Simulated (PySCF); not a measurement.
Here is a job for PySCF.
```python
from pyscf import gto, scf

mol = gto.M(
    atom='''
S    -3.141169   -0.262647   -0.092957
C    -1.381954   -0.098927   -0.045531
C    -0.750859    1.100205   -0.346407
C     0.627241    1.188264   -0.298051
C     1.383098    0.077758    0.051492
S     3.147836    0.139215    0.127717
C     0.750433   -1.123790    0.352959
C    -0.624279   -1.211633    0.304722
H    -3.391638    0.994030   -0.456510
H    -1.330370    1.970300   -0.619606
H     1.109087    2.126179   -0.534008
H     3.261283    1.419147   -0.223067
H     1.342187   -1.984362    0.624151
H    -1.119309   -2.141650    0.537780
''',
    basis='sto-3g',
    charge=0,
    spin=0,
    verbose=4,
)

mf = scf.RHF(mol)
mf.kernel()
```

### Question
Predict the total energy from HF/STO-3G (PySCF).

### Answer
-1014.2512 Eh

### Question
Estimate the HOMO-LUMO gap that HF/STO-3G returns for this input.

### Answer
12.83 eV

### Question
Predict the dipole moment from HF/STO-3G.

### Answer
1.39 D

### Question
Predict the nuclear repulsion energy from HF/STO-3G.

### Answer
458.2665 Eh

### Question
Predict the HOMO energy from HF/STO-3G.

### Answer
-5.61 eV

### Question
Estimate the Mulliken (on the basis functions themselves) charges in atom order that HF/STO-3G returns for this input.

### Answer
S1 0.14, C2 -0.09, C3 -0.07, C4 -0.07, C5 -0.09, S6 0.14, C7 -0.07, C8 -0.07, H9 -0.03, H10 0.06, H11 0.06, H12 -0.03, H13 0.06, H14 0.06
